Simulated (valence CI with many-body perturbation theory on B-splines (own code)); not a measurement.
# Level structure of Bk84+

Level of theory: configuration interaction combined with many-body perturbation theory (CI+MBPT): three valence electrons over a frozen Dirac-Fock core [Ne], a basis of 11 s, 11 p, 9 d, 7 f, 5 g, 2 h, 1 i functions for each j, with the one-electron correlation potential Σ1 (screened to all orders), the two-electron term Σ2, the three-electron term Σ3, Breit, model QED; selected single and double excitations, second order for the rest (own B-spline code, finite nucleus).

The last digits are not significant, and no measured levels were compared; by estimate large intervals hold to a few tenths of a per cent, small ones and those within an open d or f shell to about a per cent.

Levels 1 to 45 of 70, with energies above the lowest level, (3s^2 3p1/2) J=1/2. "Leading %" is the weight of the configuration and term that name the level; weights of strongly mixed levels are sums over their largest components and can fall short. In the jj column 3d3/2^4 stands for four electrons in 3d with j = 3/2. Lifetimes count E1, E2, E3, M1 and M2 decay at the calculated energies, and are blank where another channel may lead or the interval is too uncertain; long ones can be off by a factor of two.

```csv
No.,Configuration,Term,J,E (Ry),Leading %,g,Lifetime,Leading jj
1,3s2 3p,2P°,1/2,0.00,100,0.629,,3s^2 3p1/2 (100 %)
2,3s 3p2,4P,1/2,19.60,47,2.013,11.8 ps,3s 3p1/2^2 (100 %)
3,3s2 3p,2P°,3/2,101.72,99,1.309,40.3 ps,3s^2 3p3/2 (99 %)
4,3s 3p2,4P,3/2,117.92,86,1.585,4.40 ps,3s 3p1/2 3p3/2 (98 %)
5,3s 3p2,2D,5/2,119.89,65,1.311,29.6 ps,3s 3p1/2 3p3/2 (99 %)
6,3s 3p2,2D,3/2,121.52,36,0.962,193 fs,3s 3p1/2 3p3/2 (68 %)
7,3s 3p2,2P,1/2,123.06,68,1.292,26.7 fs,3s 3p1/2 3p3/2 (100 %)
8,3s2 3d,2D,3/2,126.64,66,0.840,18.8 fs,3s^2 3d3/2 (66 %)
9,3s 3p 3d,4F°,3/2,139.53,63,0.622,5.86 ps,3s 3p1/2 3d3/2 (90 %)
10,3p3,2P°,3/2,141.57,31,1.136,291 fs,3p1/2^2 3p3/2 (63 %)
11,3s 3p 3d,4F°,5/2,141.69,37,0.994,17.1 ps,3s 3p1/2 3d3/2 (100 %)
12,3s 3p 3d,4D°,1/2,144.68,53,0.413,35.3 fs,3s 3p1/2 3d3/2 (100 %)
13,3s 3p 3d,4D°,3/2,146.05,23,1.254,19.3 fs,3s 3p1/2 3d3/2 (74 %)
14,3s2 3d,2D,5/2,146.06,99,1.178,820 fs,3s^2 3d5/2 (99 %)
15,3s 3p 3d,4P°,5/2,162.65,38,1.340,853 fs,3s 3p1/2 3d5/2 (100 %)
16,3p2 3d,2D,3/2,163.18,43,0.770,3.43 ps,3p1/2^2 3d3/2 (99 %)
17,3s 3p 3d,2F°,7/2,164.30,40,1.216,991 fs,3s 3p1/2 3d5/2 (100 %)
18,3s 3p 3d,2F°,5/2,165.36,50,1.023,908 fs,3s 3p1/2 3d5/2 (100 %)
19,3s 3p 3d,2P°,3/2,165.67,39,1.113,426 fs,3s 3p1/2 3d5/2 (98 %)
20,3p2 3d,2D,5/2,185.92,36,1.178,831 fs,3p1/2^2 3d5/2 (99 %)
21,3s 3p2,4P,5/2,220.76,65,1.432,111 fs,3s 3p3/2^2 (100 %)
22,3s 3p2,2S,1/2,224.73,67,1.943,36.5 fs,3s 3p3/2^2 (99 %)
23,3s 3p2,2P,3/2,225.48,58,1.178,18.0 fs,3s 3p3/2^2 (99 %)
24,3p3,2D°,5/2,241.16,47,1.190,89.8 fs,3s 3p3/2 3d3/2 (53 %)
25,3p3,4S°,3/2,242.23,40,1.415,33.6 fs,3p1/2 3p3/2^2 (73 %)
26,3s 3p 3d,4P°,1/2,243.45,72,2.031,43.2 fs,3s 3p3/2 3d3/2 (86 %)
27,3s 3p 3d,4D°,3/2,243.63,37,1.235,24.5 fs,3s 3p3/2 3d3/2 (81 %)
28,3p3,2P°,1/2,244.23,61,0.734,34.4 fs,3p1/2 3p3/2^2 (61 %)
29,3s 3p 3d,2F°,7/2,244.23,47,1.189,48.8 fs,3s 3p3/2 3d3/2 (99 %)
30,3p3,2D°,5/2,244.64,34,1.131,23.0 fs,3s 3p3/2 3d3/2 (65 %)
31,3s 3p 3d,2D°,3/2,247.53,55,1.004,16.1 fs,3s 3p3/2 3d3/2 (91 %)
32,3s 3p 3d,2F°,5/2,248.63,51,0.992,13.5 fs,3s 3p3/2 3d3/2 (82 %)
33,3s 3p 3d,2P°,1/2,249.52,52,0.615,12.5 fs,3s 3p3/2 3d3/2 (75 %)
34,3p2 3d,2F,5/2,261.83,44,0.944,76.1 fs,3p1/2 3p3/2 3d3/2 (87 %)
35,3s 3p 3d,4F°,9/2,262.24,100,1.308,80.0 ps,3s 3p3/2 3d5/2 (100 %)
36,3p2 3d,4F,3/2,262.80,41,0.868,42.6 fs,3p1/2 3p3/2 3d3/2 (97 %)
37,3p2 3d,4D,1/2,263.15,80,0.166,35.5 fs,3p1/2 3p3/2 3d3/2 (99 %)
38,3p2 3d,2G,7/2,263.69,57,0.992,40.1 fs,3p1/2 3p3/2 3d3/2 (99 %)
39,3s 3p 3d,2D°,5/2,264.52,44,1.333,163 fs,3s 3p3/2 3d5/2 (99 %)
40,3s 3p 3d,4D°,7/2,265.28,47,1.263,412 fs,3s 3p3/2 3d5/2 (99 %)
41,3s 3d2,4F,3/2,265.63,32,0.863,25.2 fs,3p1/2 3p3/2 3d3/2 (51 %)
42,3s 3p 3d,2D°,3/2,265.81,44,1.123,204 fs,3s 3p3/2 3d5/2 (98 %)
43,3p2 3d,2D,5/2,265.93,25,1.086,28.0 fs,3p1/2 3p3/2 3d3/2 (75 %)
44,3p2 3d,2P,1/2,266.36,27,1.706,35.4 fs,3p1/2 3p3/2 3d3/2 (75 %)
45,3s 3p 3d,2F°,7/2,267.47,70,1.183,29.2 fs,3s 3p3/2 3d5/2 (100 %)
```

The ionisation energy to 3s2 1S_0 of the next ion comes out as 13299 eV (NIST: 13300 ± 200 eV (theoretical)). All 70 levels together are meant to be complete up to 299.73 Ry.

The run behind this took 1.7 min (wall time) on one thread of Arm Neoverse V1. The host was shared with other jobs, which can slow a run.
